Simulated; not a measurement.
Ionisation ladder of lanthanum, from La XLV to La LVII. Each ion is in the ground configuration listed by NIST, and IE = E(next ion) - E(this ion), with E = 0 for the bare nucleus. All-electron calculation, non-relativistic Kohn-Sham, LDA (Slater exchange, Perdew-Wang correlation), spin-unpolarised, spherical densities, point nucleus; relativity is left out, which matters for an element this heavy. Program: a radial shooting solver on a logarithmic mesh with Libxc functionals.

species    configuration  E (hartree)  IE, Delta-SCF (eV)  IE, NIST (eV)    kind  error (eV)
La XLV      [Ne] 3s2 3p1   -6396.2173              3379.2           3515  theory      -135.8
La XLVI         [Ne] 3s2   -6272.0321              3561.2           3704  theory      -142.8
La XLVII        [Ne] 3s1   -6141.1605              3641.9           3800  theory      -158.1
La XLVIII           [Ne]   -6007.3238              8631.7           8669  theory       -37.3
La XLIX     [He] 2s2 2p5   -5690.1136              8877.9           8914  theory       -36.1
La L        [He] 2s2 2p4   -5363.8574              9125.8           9184  theory       -58.2
La LI       [He] 2s2 2p3   -5028.4905              9375.1           9437  theory       -61.9
La LII      [He] 2s2 2p2   -4683.9619              9625.2          10136  theory      -510.8
La LIII     [He] 2s2 2p1   -4330.2431              9874.9          10426  theory      -551.1
La LIV          [He] 2s2   -3967.3474             10224.5          10789  theory      -564.5
La LV           [He] 2s1   -3591.6042             10417.7        11033.4  theory      -615.7
La LVI              [He]   -3208.7603               43261        45145.0  theory     -1884.5
La LVII              1s1   -1618.9656               44054        46245.8  theory     -2191.5

Reference values: NIST Atomic Spectra Database (exp. = measured, semi-emp. = semi-empirical, theory = theoretical value adopted there). The ionisation energy per charge of the ion left behind rises most, in proportion, at La LVI ([He]), from 189.41 to 772.51 eV. Relativity is left out here, which matters for elements this heavy. Spin polarisation and multiplet splitting are left out, so open shells lie too high by an amount that depends on their filling.

Beside tabulated values, note that spin-unpolarised runs miss the spin-polarisation part of the exchange energy of open shells.

Timing: 13 timed runs behind this took 0.02 to 0.05 s of wall time each (median 0.03 s), on one thread (processor not recorded).
